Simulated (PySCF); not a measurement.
Several species in one continuum solvent.

All values: PBE0/pcSseg-1 (PySCF, non-relativistic), each on one gas-phase PBE0-D3(BJ)/def2-SVP geometry that isn't relaxed in the solvent. The solvent is an IEF-PCM continuum (van der Waals radii × 1.2). Specific hydrogen bonds and non-electrostatic terms are outside this model. Spin–orbit coupling is left out although an atom past zinc is present.

Question: Order them by E(solvent) − E(gas) in benzene (ε = 2.271), most negative first (kcal/mol).
A. `[F:1][CH2:2][C@:3]12[CH:4]=[CH:5][C@H:6]([CH:7]=[CH:8]1)[CH:9]=[CH:10]2` with F1–C2–C3–C4 61°
B. `FCBr`
C. `[CH3:1][CH2:2][N:3]1[CH2:4][CH2:5][CH2:6][CH2:7]1` with C1–C2–N3–C4 66°, C2–N3–C4–C5 169°, N3–C4–C5–C6 -22°, C4–C5–C6–C7 -4°, C5–C6–C7–N3 29° (1-ethylpyrrolidine)

Answer: A (-2.3), B (-1.6), C (-0.8).

```
             SMILES  charge  ΔE (kcal/mol)  polarisation term (kcal/mol)  HOMO shift (eV)  dipole gas (D)  dipole solvent (D)  atoms
FCC12C=CC(C=C1)C=C2       0           -2.3                          -2.4            +0.01            1.74                1.93     19
               FCBr       0           -1.6                          -1.7            +0.02            1.86                2.07      5
          CCN1CCCC1       0           -0.8                          -0.9             0.00            0.41                0.50     20
```

The polarisation term is half the interaction of the solute with the induced surface charges.

Time and hardware: 6 timed runs behind this (PBE0/pcSseg-1 NMR shielding; inputs of 5 to 20 atoms) needed 8.7 to 78 s of wall time each (median 30 s), on one thread of Arm Neoverse N1 (where recorded). Some hosts were shared with other jobs, which can slow a run.
